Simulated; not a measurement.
Reactions of C$_{2}$H$_{5}$BOSi, SMILES `BO[SiH2]C#C`.

Isolated molecules relaxed with PBE0-D4/def2-TZVP; ΔE leaves out vibrations. CCSD(T)/CBS adds triple-zeta CCSD(T) − MP2 to the extrapolated MP2 energy (def2 sets, frozen cores). This one scheme is used for every species. DFT in def2-TZVPP. For Br, Ga, Ge, Se outer-core shells are correlated without core-valence functions, which leaves a few kJ/mol of doubt a bond. Scalar relativity is left out up to krypton. Each species was taken in one conformer, which may not be the lowest.

```tsv
reaction	B2PLYP (kJ/mol)	MP2/CBS(def2) (kJ/mol)	PBE-D4 (kJ/mol)
`BO[SiH2]C#C` + `F[SiH2][SeH]` → `B[Se][SiH2]F` + `C#C[SiH2]O`	56	45	44
`BO[SiH2]C#C` + `OC(O)F` → `C#C[SiH2]F` + `BOC(O)O`	-40	-43	-39
`BO[SiH2]C#C` + NH₃ → `BN` + `C#C[SiH2]O`	-10	-8	-17
`BO[SiH2]C#C` + HBr → `BO[SiH2]Br` + `C#C`	-56	-63	-56
`BO[SiH2]C#C` + `CO[SiH2]C` → `BO[SiH3]` + `C#C[SiH](C)OC`	-9	-10	-10
`BO[SiH2]C#C` + `[F][GeH3]` → `BO[SiH2][GeH2][F]` + `C#C`	39	43	25
`BO[SiH2]C#C` → `OB1C=C1[SiH3]`	68	69	23
`BO[SiH2]C#C` + `C[S][AlH][GeH3]` → `BO[SiH2]SC` + `C#[C][AlH][GeH3]`	28	28	28
`BO[SiH2]C#C` + `[NH2][GaH2]` → `BO[SiH2]N` + `C#[C][GaH2]`	-14	-13	-10
`BO[SiH2]C#C` + `O=[C](O)[GeH3]` → `C#C[SiH2]C(=O)O` + `B[O][GeH3]`	58	61	51
```

Task: Give the CCSD(T)/CBS values in the same order. (Best estimate.)

Result: the program gave: 49, -42, -7, -60, -9, 36, 68, 28, -13, 60 kJ/mol.

Largest T1 diagnostic: 0.016, for `C#C[SiH2]C(=O)O`.

Wall-clock times of runs on species here: PBE0-D4/def2-TZVP vibrational analysis (22 runs), 3.5 s to 4.4 min each. They ran on 2 to 4 threads of various AMD EPYC, Arm Neoverse and Intel Xeon processors (where recorded), plus one NVIDIA H100 GPU for one of the runs. Some shared hosts and GPUs; development build.
